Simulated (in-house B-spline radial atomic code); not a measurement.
# wB97X excitations of Fr VIII (Fr7+)

Method: wB97X. Computed with an all-electron radial atomic-structure program (B-spline basis): linear response of the closed shell [Xe] 4f14 5d10 6s2 with the functional's adiabatic kernel; scalar-relativistic (spin-free one-electron X2C), finite nucleus, no spin-orbit coupling, no double excitations, S, P, D and F terms only; shells from n = 4 respond. Only terms of natural parity with L up to 3 were computed.

Spin-orbit coupling is strong here, so these LS terms don't match observed levels.

Command:
```bash
python run_td.py task.json out
```
Settings (radii: box in bohr, nucleus in fm):
```
Z                        87
electrons                80
configuration            [Xe] 4f14 5d10 6s2
hamiltonian              x2c
method                   wb97x
box_radius               12.81
rms_radius               5.6951
intervals                69
```

Run time, properties included: 3 s on 1 thread of Intel(R) Xeon(R) 6975P-C (Granite Rapids), on a shared host.

The lowest states, in the order of their Tamm-Dancoff energies; the method's threshold (minus the highest occupied level) is 106.08 eV. Labels give the largest channel, * marks a mixed state, and oscillator strengths are full-response dipole values. Semilocal kernels can invert the small singlet-triplet splittings of Rydberg terms. Energies in eV:

```tsv
state	full response	Tamm-Dancoff	oscillator strength
6s → 6p 3P	19.534	19.605	-
6s → 6p 1P	22.700	23.228	1.75
6s → 5f 3F	37.97	38.01	-
6s → 5f 1F	38.93	38.97	-
6s → 6d 3D	44.83	44.86	-
6s → 6d 1D	44.93	45.01	-
6s → 7s 3S	?	?	-
6s → 7s 1S	?	?	-
5d → 6p 3P	56.76	56.79	-
5d → 6p 3F	57.07	57.09	-
5d → 6p 1F	57.64	57.64	-
6s → 7p 3P	58.40	58.42	-
```

Problem. Where does 6s → 7s 3S lie?

Solution. At 50.84 eV in full response, 50.86 eV in Tamm-Dancoff.

Problem. Where does 6s → 7s 1S lie?

Solution. At 51.59 eV in full response, 51.65 eV in Tamm-Dancoff.

Problem. How large is the singlet-triplet splitting of 6s → 6p (P terms) in Tamm-Dancoff?

Solution. 3.62 eV, from the unrounded values.

Problem. What polarisabilities and dispersion coefficient does the method give?

Solution. Dipole 3.978 bohr³, quadrupole 5.705 bohr⁵, C6 16.72 hartree·bohr⁶ for two such species.
